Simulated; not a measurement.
One geometry of W(C6H5NMe2)(CO)3 (C₁₁H₁₁NO₃W), several levels of theory.

```yaml
crystal:
  periodic: [false, false, false]
  atoms:
    - {symbol: W, position_ang: [-0.695777, -0.871629, -1.105029]}
    - {symbol: C, position_ang: [0.176835, 0.259081, 0.946620]}
    - {symbol: N, position_ang: [1.063376, 1.301077, 1.069384]}
    - {symbol: C, position_ang: [2.490285, 1.043884, 0.943251]}
    - {symbol: C, position_ang: [0.599334, 2.656736, 0.811295]}
    - {symbol: C, position_ang: [0.631959, -1.112069, 0.887332]}
    - {symbol: C, position_ang: [-0.303516, -2.187095, 0.801796]}
    - {symbol: C, position_ang: [-1.710166, -1.951764, 0.779138]}
    - {symbol: C, position_ang: [-2.154911, -0.600313, 0.718413]}
    - {symbol: C, position_ang: [-1.239955, 0.494761, 0.806559]}
    - {symbol: H, position_ang: [2.823395, 0.279455, 1.672812]}
    - {symbol: H, position_ang: [2.771548, 0.706908, -0.080596]}
    - {symbol: H, position_ang: [3.043134, 1.974000, 1.166897]}
    - {symbol: H, position_ang: [1.435194, 3.360135, 0.975696]}
    - {symbol: H, position_ang: [-0.215978, 2.941346, 1.506802]}
    - {symbol: H, position_ang: [0.235826, 2.783711, -0.234039]}
    - {symbol: H, position_ang: [1.700555, -1.347103, 0.913507]}
    - {symbol: H, position_ang: [0.079333, -3.217152, 0.778300]}
    - {symbol: H, position_ang: [-2.422398, -2.785093, 0.728554]}
    - {symbol: H, position_ang: [-3.228452, -0.381800, 0.628907]}
    - {symbol: H, position_ang: [-1.637243, 1.514045, 0.775756]}
    - {symbol: C, position_ang: [0.495942, 0.357240, -2.097509]}
    - {symbol: O, position_ang: [1.245019, 1.134442, -2.563188]}
    - {symbol: C, position_ang: [-2.148167, -0.492322, -2.401188]}
    - {symbol: O, position_ang: [-3.042205, -0.265927, -3.124782]}
    - {symbol: C, position_ang: [-0.154806, -2.344654, -2.315066]}
    - {symbol: O, position_ang: [0.161849, -3.249868, -2.989622]}
basis:
  gaussian: {orbitals: def2-TZVP, fitting: {mean_field: def2-universal-jkfit}, initial_orbitals: start.molden}
hamiltonian: {xc: r2scan, dispersion: d4}
scf: {omitted_lower_state_checks: [starts]}
output: {forces: true, orbitals: {seedname: orbitals}}
```

The file start.molden holds the orbitals of an earlier run on this structure, at another level or in another basis.

```sh
$ dft run in.yaml --threads 2 --pin off --events-out ev --progress --plain --max-ram 22528MiB --backend cuda --devices 0, --max-vram 18GiB
```

Output, abridged:

```
Functional definition: r2SCAN
1558 factors; integrals over basis functions are off by at most 8.8e-1 eV
mean field evaluation 1: about -21043.9031 eV, gradient 8.7e0 eV
mean field evaluation 2: about -21044.0506 eV, gradient 1.5e-1 eV
mean field evaluation 4: about -21044.0757 eV, gradient 4.0e-4 eV
mean field -21044.07570384 eV, -773.3555179293 hartree, gradient 9.4e-6 eV, S^2 0.000000; 0 other end points of the search recorded, 0 dependent functions left out
reference -21044.07572065 eV, -773.3555185471 hartree; 61, 61 occupied and 510, 510 virtual orbitals, 1558 factors
Total energy: -21044.37557406 eV, -773.3665379567 hartree
Atom 0 at    -0.695777    -0.871629    -1.105029 Å, force     0.035684     0.020352    -0.317100 eV/Å
Atom 1 at     0.176835     0.259081     0.946620 Å, force    -0.081487    -0.109360    -0.109581 eV/Å
Atom 2 at     1.063376     1.301077     1.069384 Å, force    -0.200943    -0.214877     0.076130 eV/Å
Atom 3 at     2.490285     1.043884     0.943251 Å, force     0.481442    -0.057179    -0.055214 eV/Å
Atom 4 at     0.599334     2.656736     0.811295 Å, force    -0.118618     0.460817    -0.101149 eV/Å
Atom 5 at     0.631959    -1.112069     0.887332 Å, force     0.029796     0.012259    -0.019297 eV/Å
Atom 6 at    -0.303516    -2.187095     0.801796 Å, force    -0.025720    -0.017251    -0.001176 eV/Å
Atom 7 at    -1.710166    -1.951764     0.779138 Å, force     0.030473     0.031265    -0.052444 eV/Å
Atom 8 at    -2.154911    -0.600313     0.718413 Å, force    -0.016673    -0.024687     0.000259 eV/Å
Atom 9 at    -1.239955     0.494761     0.806559 Å, force     0.005599     0.025086    -0.022563 eV/Å
Atom 10 at     2.823395     0.279455     1.672812 Å, force    -0.201331     0.367035    -0.327929 eV/Å
Atom 11 at     2.771548     0.706908    -0.080596 Å, force    -0.157152     0.147891     0.455768 eV/Å
Atom 12 at     3.043134     1.974000     1.166897 Å, force    -0.314474    -0.439526    -0.110372 eV/Å
Atom 13 at     1.435194     3.360135     0.975696 Å, force    -0.393097    -0.388672    -0.075535 eV/Å
Atom 14 at    -0.215978     2.941346     1.506802 Å, force     0.398376    -0.176960    -0.311143 eV/Å
Atom 15 at     0.235826     2.783711    -0.234039 Å, force     0.171305    -0.085250     0.472596 eV/Å
Atom 16 at     1.700555    -1.347103     0.913507 Å, force    -0.535288     0.125050    -0.028606 eV/Å
Atom 17 at     0.079333    -3.217152     0.778300 Å, force    -0.195540     0.527620    -0.006475 eV/Å
Atom 18 at    -2.422398    -2.785093     0.728554 Å, force     0.368262     0.430329     0.005548 eV/Å
Atom 19 at    -3.228452    -0.381800     0.628907 Å, force     0.550968    -0.110325     0.028511 eV/Å
Atom 20 at    -1.637243     1.514045     0.775756 Å, force     0.210465    -0.507851    -0.001506 eV/Å
Atom 21 at     0.495942     0.357240    -2.097509 Å, force     0.701584     0.739097    -0.328452 eV/Å
Atom 22 at     1.245019     1.134442    -2.563188 Å, force    -0.845160    -0.875962     0.463408 eV/Å
Atom 23 at    -2.148167    -0.492322    -2.401188 Å, force    -0.847376     0.209925    -0.595032 eV/Å
Atom 24 at    -3.042205    -0.265927    -3.124782 Å, force     1.016569    -0.261993     0.783448 eV/Å
Atom 25 at    -0.154806    -2.344654    -2.315066 Å, force     0.287536    -0.850759    -0.548182 eV/Å
Atom 26 at     0.161849    -3.249868    -2.989622 Å, force    -0.355201     1.023925     0.726089 eV/Å
Dipole moment:     0.291763     0.427404     1.543637 e Å
Checks for a lower state left out: starts
```

Run time 7 s (2 threads of AMD EPYC 7R13 on a shared host and a share (18 GiB) of an NVIDIA H100 80GB HBM3), peak host memory 1.1 GiB.

First input, but with `gaussian: {orbitals: def2-SVP, initial_orbitals: start.molden}`, `hamiltonian: {xc: {text: "exchange = 0.65*pbe_x + 0.35*exact_x\ncorrelation = pbe_c"}}`, `output: {orbitals: {seedname: orbitals}}` (abridged; 4.9 s):

```
Functional definition: unnamed
mean field -21008.68570317 eV, -772.0549593928 hartree, gradient 2.3e-5 eV, S^2 0.000000
Total energy: -21008.68574861 eV, -772.0549610629 hartree
Checks for a lower state left out: starts
```

The first input with `gaussian: {orbitals: def2-SVP, initial_orbitals: start.molden}`, `hamiltonian: {xc: {text: "exchange = 0.85*pbe_x + 0.15*exact_x\ncorrelation = pbe_c"}}`, `output: {orbitals: {seedname: orbitals}}` (abridged; 3.7 s):

```
Functional definition: unnamed
mean field -21009.39608050 eV, -772.0810652781 hartree, gradient 2.2e-5 eV, S^2 0.000000
Total energy: -21009.39613971 eV, -772.0810674543 hartree
Checks for a lower state left out: starts
```

First input, but with `gaussian: {orbitals: def2-SVP, initial_orbitals: start.molden}`, `hamiltonian: {xc: {text: "exchange = 0.90*pbe_x + 0.10*exact_x\ncorrelation = pbe_c"}}`, `output: {orbitals: {seedname: orbitals}}` (abridged; 3.8 s):

```
Functional definition: unnamed
mean field -21009.63167646 eV, -772.0897232701 hartree, gradient 2.5e-5 eV, S^2 0.000000
Total energy: -21009.63173912 eV, -772.0897255728 hartree
Checks for a lower state left out: starts
```

As the first input, with `gaussian: {orbitals: def2-TZVP, initial_orbitals: start.molden}`, `correlation: {method: mp2}`, `output: {orbitals: {seedname: orbitals}}` and without the key `hamiltonian` (abridged; 8 s):

```
Functional definition: HF
mean field -20916.59461040 eV, -768.6706741550 hartree, gradient 7.9e-6 eV, S^2 0.000000
15 core orbitals not correlated: weight in the atoms' cores, before any rotation towards them, 1.000 or more for the frozen orbitals, at most 0.000 for the correlated occupied ones
second order -85.59248259 eV of doubles, -0.00000000 eV of singles
Total energy: -21002.18709299 eV, -771.8161398735 hartree
Checks for a lower state left out: starts
```

Geometry: PBE-D4/def2-SVP.

In the def2 sets W takes a core potential; there is no spin–orbit coupling. Correlated methods freeze 15 core orbitals; core or outer-core shells of W are correlated, in sets that lack core-valence functions. Single mean-field runs in def2-TZVP are fitted with def2-universal-jkfit. At MP2/def2-TZVP the test of the restricted singlet for broken spin symmetry was undecided.
